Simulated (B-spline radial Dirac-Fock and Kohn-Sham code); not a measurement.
**Core-hole lifetimes of Sg⁶⁺**

System: Sg⁶⁺, [Rn] 5f14 (predicted ground configuration).

Input file task.json (cfg lists n, l and occupation; rrms is the nuclear radius in fm):

```json
{"items": [{
  "Z": 106,
  "q": 6,
  "cfg": [[1, 0, 2], [2, 0, 2], [2, 1, 6], [3, 0, 2], [3, 1, 6], [3, 2, 10], [4, 0, 2], [4, 1, 6], [4, 2, 10], [4, 3, 14], [5, 0, 2], [5, 1, 6], [5, 2, 10], [5, 3, 14], [6, 0, 2], [6, 1, 6]],
  "A": 269,
  "rrms": 5.9666,
  "do": ["binding", "quiet", "decay"],
  "holes": ["K", "L1", "L2", "L3", "M1", "M2", "M3", "M4", "M5", "N1", "N2", "N3", "N4", "N5", "N6", "N7"]
}]}
```

Command: `python xray_run.py task.json out`

These are calculated numbers from a radial atomic solver; the model is independent-particle rates on relativistic LDA orbitals of the hole state (multipoles up to L = 3, Coulomb Auger matrix elements, transition energies from Dirac-Fock).

Partial widths are in eV. Coster-Kronig decay leaves a hole in the same principal shell; its rates are the weakest part of the model, often 1.5 to 2.5 times too large and more for N holes. Holes without an open Auger channel, or with an unreliable SCF state, are not listed.

```
hole  radiative  Auger  Coster-Kronig  total  fluorescence yield  lifetime (fs)
   K        159   2.82              0    162               0.983        0.00407
  L1       5.24   2.46           11.3   19.0               0.275         0.0346
  L2       8.58   3.18           2.50   14.3               0.602         0.0461
  L3       6.91   5.44              0   12.3               0.560         0.0533
  M1      0.295   2.01           19.3   21.6              0.0137         0.0305
  M2      0.290   2.09           15.0   17.4              0.0167         0.0379
  M3      0.327   3.36           10.1   13.7              0.0238         0.0479
  M4      0.469   4.65          0.600   5.72              0.0819          0.115
  M5      0.423   5.05              0   5.48              0.0773          0.120
  N1     0.0233  0.754           13.4   14.2                   ?              ?
  N2     0.0264  0.804           10.1   10.9             0.00241         0.0602
  N3     0.0165  0.968           8.31   9.30             0.00177         0.0708
  N4     0.0125   1.13           4.72   5.85             0.00213          0.112
  N5    0.00989   1.28           5.27   6.55             0.00151          0.100
  N6   0.000429   1.16              0   1.16            0.000369          0.566
  N7   0.000371   1.28              0   1.28            0.000289          0.513
```

Question: What are the fluorescence yield and the lifetime of the N1 hole?

Answer: The yield is the radiative width over the total, 0.00164, and the lifetime is ħ/Γ = 0.0463 fs.
